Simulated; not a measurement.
Neutral bohrium, 107 electrons, occupied as [Rn] 5f14 6d5.5 7s1.5 (fractional occupations, a model configuration).

Method: scalar-relativistic Kohn-Sham, LDA (Slater exchange, Perdew-Wang correlation), spin-polarised, spherical densities, point nucleus; open shells are filled with parallel spins first (spin-orbit coupling, left out, can overturn this in heavy ions); computed with a radial shooting solver on a logarithmic mesh with Libxc functionals.

Energy parts (eV):
part                       energy
total                 -1130611.64
kinetic                1458626.69
electron-nucleus      -2981187.25
Hartree                 408464.63
exchange-correlation    -16515.72

Orbitals (lengths in bohr, moments of r in powers of bohr; r(90%) holds 90 % of the orbital's charge):
| orbital | occ. | eigenvalue (eV) | r(90%) |
|---|---|---|---|
| 1s up | 1 | -170668.4 | 0.0201 |
| 1s down | 1 | -170668.4 | 0.0201 |
| 2s up | 1 | -33980.05 | 0.0705 |
| 2s down | 1 | -33979.95 | 0.0705 |
| 2p up | 3 | -26199.75 | 0.0725 |
| 2p down | 3 | -26199.66 | 0.0725 |
| 3s up | 1 | -8978.245 | 0.171 |
| 3s down | 1 | -8978.201 | 0.171 |
| 3p up | 3 | -6891.296 | 0.187 |
| 3p down | 3 | -6891.253 | 0.187 |
| 3d up | 5 | -5526.271 | 0.177 |
| 3d down | 5 | -5526.203 | 0.177 |
| 4s up | 1 | -2489.931 | 0.355 |
| 4s down | 1 | -2489.850 | 0.355 |
| 4p up | 3 | -1814.726 | 0.398 |
| 4p down | 3 | -1814.646 | 0.398 |
| 4d up | 5 | -1295.010 | 0.419 |
| 4d down | 5 | -1294.918 | 0.419 |
| 4f up | 7 | -793.5795 | 0.415 |
| 4f down | 7 | -793.4940 | 0.415 |
| 5s up | 1 | -610.9050 | 0.696 |
| 5s down | 1 | -610.7304 | 0.696 |
| 5p up | 3 | -389.2223 | 0.807 |
| 5p down | 3 | -389.0559 | 0.807 |
| 5d up | 5 | -204.4617 | 0.939 |
| 5d down | 5 | -204.2704 | 0.938 |
| 6s up | 1 | -98.1078 | 1.49 |
| 6s down | 1 | -97.2150 | 1.48 |
| 6p up | 3 | -43.8419 | 1.93 |
| 6p down | 3 | -42.1888 | 1.91 |
| 5f up | 7 | -35.4821 | 1.28 |
| 5f down | 7 | -35.0099 | 1.27 |
| 7s up | 1 | -8.0537 | 4.16 |
| 7s down | 0.5 | -6.0911 | 4.47 |
| 6d up | 5 | -5.0281 | 3.47 |
| 6d down | 0.5 | -2.8207 | 3.79 |

The highest occupied level is 6d down at -2.821 eV. Spin moment in Bohr magnetons: 5.

Run time: the run behind this needed 0.45 s (wall time) on one thread (processor not recorded).
